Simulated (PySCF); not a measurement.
Working with the constants of AtC

UHF-CCSD(T) constants of AtC, ²Π (doublet), unpaired electrons π ↑ (PySCF, scalar-relativistic core potentials, basis sets At def2-SVPD with ECP60, C def2-SVPD; masses 209.9871 and 12.0000 u):

```
ωe              : 554.3 cm⁻¹
ωexe            : 2.45 cm⁻¹
Be              : 0.31266 cm⁻¹
αe              : 0.00210 cm⁻¹
D (centrifugal) : 3.98e-07 cm⁻¹
De to At + C    : 2.24 eV
```

Task: Give the vibrational terms G(v) and spacings up to v = 6.

Result: G(v) = ωe(v+½) − ωexe(v+½)².

```csv
v,G(v) (cm⁻¹),G(v) − G(v−1),Bv (cm⁻¹)
0,277,,0.3116
1,826,549,0.3095
2,1370,545,0.3074
3,1910,540,0.3053
4,2445,535,0.3032
5,2975,530,0.3011
6,3499,525,0.2990
```

Task: How well does the Morse estimate ωe²/(4ωexe) reproduce De, and what is D0?

Result: It gives 3.89 eV, 174 % of the computed De. D0 = De − G(0) = 2.24 − 0.03 = 2.21 eV.

Correlated steps freeze 5 core orbitals. Correlated levels converge slowly with the basis: in double zeta they bind strong bonds too weakly, by up to about 1 eV, and carry superposition errors of some tenths. Spin–orbit coupling is left out, which matters for elements this heavy, above all for dissociation energies. The state is the lowest determinant that a PBE0 search found; another state may lie lower at other levels.
